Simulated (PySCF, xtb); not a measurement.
C3H6N2Si, SMILES C1=NC[SiH2]N=C1.

GFN2-xTB run with xtb at its own geometry gives an orbital gap of 1.07 eV and a dipole moment of 0.36 D.

The structure is a stationary point at B3LYP-D3(BJ)/def2-SVP. This is a generated structure with no PubChem entry under its InChIKey; it may be hypothetical. The values are those of a single conformer.

**Question.** What does PySCF with PBE/def2-TZVP give? (An estimate is asked for; the answer gives what the named calculation found.)

**Answer.** gap 1.96 eV (levels -5.21 and -3.25 eV), dipole 0.60 D.
